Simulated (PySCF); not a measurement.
Cl2Se, charge +1, doublet, geometry from GFN2-xTB (a state made from the parent by changing its charge; the spin is typed, not shown lowest); PySCF with CAMB3LYP/6-31G, TDA.

This input is right and runs as meant.

PySCF was given this input:
```python
from pyscf import gto, scf, dft, tdscf

mol = gto.M(
    atom='''
Se    0.03538264   -0.02905562    0.64436848
Cl    1.02166988    1.28632359   -0.64571958
Cl   -1.09243515   -1.22821235   -0.64301737
''',
    basis='6-31g',
    charge=1,
    spin=1,
    verbose=4,
)

mf = dft.UKS(mol)
mf.xc = 'camb3lyp'
mf.kernel()
td = mf.TDA()
td.nstates = 5
td.kernel()
td.analyze()
```

It converges to -3321.25737 Eh.

Edit:
```diff
 td = mf.TDA()
-td.nstates = 5
+td.nstate = 5
 td.kernel()
```

Question: Predict the outcome of the edited job.

Answer: td.nstate is no attribute, so the default of three states ran. The run ends without an error and gives excitation energies of 2.65, 2.68, 3.03 eV, where the correct input gives 2.65, 2.68, 3.03, 3.33, 3.86 eV.

Edit:
```diff
 mf.xc = 'camb3lyp'
+mf.max_cycle = 2
 mf.kernel()
```

Question: What does the program do after this edit?

Answer: The response ran on an unconverged SCF. The run doesn't converge: `WARN: Ground state SCF is not converged`.

Edit:
```diff
 td.nstates = 5
+td.max_cycle = 1
 td.kernel()
```

Question: What happens when this is run?

Answer: td.max_cycle is too small. The run doesn't converge: `TD-SCF states [0, 1, 2, 3, 4] not converged.`.
